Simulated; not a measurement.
Born–Oppenheimer molecular dynamics of CH5BClFOSi (11 atoms, charge 0, multiplicity 1). It goes on from the last frame of an earlier run, with new velocities.

These are results of an electronic-structure code, RKS B3LYP-D4/STO-3G, not measurements.

```yaml
ensemble: NVT, Langevin thermostat
time_step: 0.5 fs
steps_asked: 266
set_temperature: 1000 K
friction: 0.01 /fs
seed: 448149
```

Frames 2.5 fs apart, positions in Å, forces in eV/Å.

Velocities at 5 fs (Å/ps):

```
F 1.43 -0.47 -10.76
C 8.21 3.19 8.83
O -10.46 -1.29 -2.81
Si -3.37 -2.64 3.06
B 3.13 -11.03 -2.76
Cl 1.31 6.92 0.66
H -21.65 28.76 -31.01
H -30.17 -8.66 4.09
H 32.21 -19.30 -21.57
H -10.28 -5.45 25.39
H -17.90 -11.34 -23.65
```

```xyz
11
Properties=species:S:1:pos:R:3:forces:R:3 time_fs=5 energy_less_start_eV=0.564 T=621
F -2.367 -1.016 1.551 -2.04 -0.86 1.82
C -1.523 -0.219 0.843 -1.96 -0.41 -2.18
O -0.766 -1.225 0.145 2.44 0.33 -0.71
Si 0.338 -0.345 -0.864 0.52 -0.85 -2.44
B 1.722 0.696 -0.054 0.31 1.23 1.91
Cl 3.144 1.358 -0.888 0.00 -0.16 -0.24
H -2.087 0.296 -0.013 -0.08 0.87 0.98
H -1.059 0.494 1.533 1.17 0.92 0.35
H -0.272 0.635 -1.863 0.18 -1.27 0.98
H 1.107 -1.407 -1.545 -0.73 0.44 -0.03
H 1.647 1.053 1.082 0.18 -0.22 -0.43
11
Properties=species:S:1:pos:R:3:forces:R:3 time_fs=7.5 energy_less_start_eV=0.843 T=436
F -2.366 -1.019 1.530 -2.08 -0.85 1.95
C -1.505 -0.212 0.853 -3.99 0.15 -3.90
O -0.786 -1.227 0.134 2.44 0.74 -0.57
Si 0.329 -0.354 -0.862 0.86 -0.85 -1.99
B 1.730 0.672 -0.057 0.30 1.04 0.40
Cl 3.148 1.376 -0.887 -0.26 -0.34 -0.03
H -2.136 0.370 -0.037 1.22 -0.31 2.29
H -1.100 0.507 1.555 1.70 1.16 0.70
H -0.202 0.551 -1.915 -0.28 -0.68 0.63
H 1.075 -1.412 -1.490 -0.20 -0.27 -0.45
H 1.610 1.018 1.031 0.29 0.22 0.98
11
Properties=species:S:1:pos:R:3:forces:R:3 time_fs=10 energy_less_start_eV=0.779 T=556
F -2.370 -1.028 1.517 -1.69 -0.46 1.71
C -1.502 -0.209 0.844 -2.81 1.86 -0.82
O -0.792 -1.228 0.120 1.87 1.01 -0.31
Si 0.321 -0.368 -0.865 1.79 -1.58 -0.58
B 1.738 0.651 -0.058 0.10 1.42 0.73
Cl 3.152 1.395 -0.887 -0.51 -0.52 0.17
H -2.132 0.426 0.039 1.07 -0.47 1.43
H -1.058 0.566 1.611 0.49 -1.18 -1.20
H -0.151 0.419 -1.925 -1.09 0.69 -0.84
H 1.044 -1.434 -1.451 0.26 -0.80 -0.69
H 1.573 1.006 1.043 0.53 0.03 0.39
11
Properties=species:S:1:pos:R:3:forces:R:3 time_fs=12.5 energy_less_start_eV=0.745 T=672
F -2.373 -1.038 1.509 -1.27 0.04 1.35
C -1.506 -0.203 0.826 -0.56 1.04 2.39
O -0.791 -1.228 0.103 0.94 1.26 -0.12
Si 0.323 -0.388 -0.871 2.42 -2.12 -0.88
B 1.746 0.630 -0.060 0.03 1.98 1.51
Cl 3.154 1.416 -0.887 -0.70 -0.69 0.28
H -2.086 0.491 0.183 -0.37 0.35 -0.87
H -0.974 0.576 1.607 -0.19 -2.10 -1.55
H -0.147 0.320 -1.974 -1.12 0.97 -1.04
H 1.017 -1.506 -1.441 0.16 -0.32 -0.38
H 1.572 1.006 1.075 0.66 -0.41 -0.68
11
Properties=species:S:1:pos:R:3:forces:R:3 time_fs=15 energy_less_start_eV=0.615 T=820
F -2.378 -1.052 1.501 -0.88 0.55 1.07
C -1.506 -0.197 0.822 -0.16 -0.78 1.94
O -0.786 -1.227 0.087 0.06 1.33 0.05
Si 0.331 -0.408 -0.877 2.27 -2.08 -3.34
B 1.752 0.619 -0.051 0.35 1.92 0.70
Cl 3.156 1.442 -0.891 -1.00 -0.88 0.46
H -2.053 0.573 0.279 -1.06 0.43 -1.73
H -0.904 0.495 1.509 0.37 -1.13 0.19
H -0.200 0.275 -2.072 -0.16 0.02 0.73
H 1.008 -1.611 -1.460 -0.32 0.94 0.25
H 1.602 0.974 1.078 0.52 -0.32 -0.32
11
Properties=species:S:1:pos:R:3:forces:R:3 time_fs=17.5 energy_less_start_eV=0.809 T=624
F -2.383 -1.064 1.490 -0.65 0.89 1.05
C -1.509 -0.199 0.827 -2.58 -1.38 -2.12
O -0.781 -1.226 0.069 -0.81 0.96 0.11
Si 0.340 -0.432 -0.887 1.91 -1.17 -4.22
B 1.760 0.623 -0.038 0.58 1.05 -1.66
Cl 3.156 1.466 -0.894 -1.17 -0.94 0.56
H -2.072 0.672 0.276 0.24 -1.60 -0.14
H -0.816 0.356 1.386 1.99 1.31 2.87
H -0.256 0.272 -2.115 0.47 -0.48 1.61
H 0.980 -1.659 -1.476 -0.21 1.12 0.32
H 1.660 0.917 1.049 0.23 0.26 1.61
11
Properties=species:S:1:pos:R:3:forces:R:3 time_fs=20 energy_less_start_eV=0.625 T=701
F -2.390 -1.071 1.487 -0.62 0.89 1.02
C -1.524 -0.212 0.822 0.79 0.22 -0.59
O -0.778 -1.226 0.056 -1.44 0.31 0.04
Si 0.350 -0.463 -0.898 1.57 0.29 -3.15
B 1.774 0.633 -0.036 0.36 0.74 -0.91
Cl 3.152 1.485 -0.897 -1.08 -0.83 0.45
H -2.091 0.679 0.268 0.71 -1.75 0.44
H -0.658 0.274 1.387 -1.30 0.27 1.06
H -0.279 0.263 -2.066 0.46 -0.34 1.14
H 0.942 -1.654 -1.469 0.39 0.17 -0.20
H 1.739 0.879 1.093 0.15 0.03 0.70
11
Properties=species:S:1:pos:R:3:forces:R:3 time_fs=22.5 energy_less_start_eV=0.729 T=561
F -2.395 -1.072 1.485 -0.97 0.42 1.11
C -1.537 -0.234 0.811 4.01 -0.18 1.59
O -0.781 -1.221 0.044 -1.36 -0.39 -0.13
Si 0.359 -0.491 -0.915 1.80 1.13 -0.50
B 1.787 0.644 -0.037 0.22 0.61 0.93
Cl 3.149 1.500 -0.897 -0.89 -0.65 0.23
H -2.072 0.590 0.262 -0.03 0.02 -0.21
H -0.571 0.225 1.460 -3.31 -0.13 -0.47
H -0.267 0.238 -1.966 -0.27 0.55 -0.54
H 0.948 -1.637 -1.451 0.92 -1.00 -0.83
H 1.827 0.871 1.163 -0.10 -0.38 -1.18
11
Properties=species:S:1:pos:R:3:forces:R:3 time_fs=25 energy_less_start_eV=0.448 T=875
F -2.405 -1.071 1.484 -1.43 -0.31 1.29
C -1.531 -0.263 0.816 3.34 -0.72 1.48
O -0.785 -1.218 0.035 -0.56 -1.06 -0.20
Si 0.373 -0.517 -0.932 2.74 -0.04 0.49
B 1.803 0.657 -0.033 0.08 0.03 0.84
Cl 3.144 1.517 -0.897 -0.68 -0.46 0.01
H -2.053 0.496 0.232 -0.62 1.32 -0.74
H -0.681 0.187 1.507 -1.95 0.34 -0.32
H -0.272 0.233 -1.901 -0.71 1.09 -1.49
H 1.005 -1.689 -1.495 0.15 0.16 -0.24
H 1.910 0.851 1.167 -0.38 -0.35 -1.12
11
Properties=species:S:1:pos:R:3:forces:R:3 time_fs=27.5 energy_less_start_eV=0.415 T=890
F -2.425 -1.071 1.485 -1.63 -0.89 1.23
C -1.513 -0.291 0.832 -1.69 -0.89 -2.83
O -0.792 -1.223 0.025 0.56 -1.37 0.07
Si 0.394 -0.540 -0.947 2.21 0.23 -0.22
B 1.823 0.671 -0.021 -0.32 -0.84 -1.49
Cl 3.136 1.532 -0.897 -0.42 -0.21 -0.29
H -2.054 0.437 0.152 0.12 0.54 0.39
H -0.887 0.176 1.532 1.99 2.14 2.17
H -0.321 0.264 -1.905 0.12 0.17 -0.51
H 1.067 -1.750 -1.535 -0.53 1.19 0.28
H 2.003 0.818 1.100 -0.41 -0.08 1.21
11
Properties=species:S:1:pos:R:3:forces:R:3 time_fs=30 energy_less_start_eV=0.518 T=785
F -2.442 -1.074 1.490 -1.36 -1.03 0.83
C -1.503 -0.319 0.835 -1.86 1.93 -1.61
O -0.796 -1.236 0.018 1.52 -1.29 0.38
Si 0.418 -0.560 -0.963 0.94 1.56 -0.53
B 1.843 0.683 -0.009 -0.54 -1.30 -1.14
Cl 3.127 1.542 -0.896 -0.13 0.08 -0.56
H -2.053 0.408 0.080 0.58 -0.21 1.30
H -1.010 0.288 1.646 1.04 0.20 -0.39
H -0.370 0.302 -1.933 1.02 -0.83 0.53
H 1.118 -1.742 -1.566 -0.63 1.04 0.29
H 2.083 0.790 1.116 -0.59 -0.16 0.90
11
Properties=species:S:1:pos:R:3:forces:R:3 time_fs=32.5 energy_less_start_eV=0.856 T=499
F -2.461 -1.083 1.494 -0.79 -0.80 0.38
C -1.505 -0.337 0.830 -1.14 3.37 0.90
O -0.796 -1.249 0.012 2.11 -1.34 0.46
Si 0.444 -0.576 -0.981 -0.15 2.84 0.63
B 1.862 0.692 0.000 -0.47 -1.76 0.85
Cl 3.118 1.552 -0.899 0.08 0.32 -0.59
H -2.013 0.368 0.073 -0.07 0.27 0.78
H -1.073 0.409 1.736 0.36 -1.87 -2.45
H -0.369 0.280 -1.928 1.04 -0.76 0.42
H 1.136 -1.677 -1.595 -0.04 -0.16 -0.20
H 2.135 0.728 1.197 -0.94 -0.10 -1.19
```

Of the whole run (133 fs, mean temperature of the second half 1060 K): A run of 0.13 ps of so small a system gives no equilibrium averages. Limits of this set-up: minimal basis.

Time of the run: 9.3 min on 1 thread of Arm Neoverse V1 (shared host), peak memory 0.1 GiB.
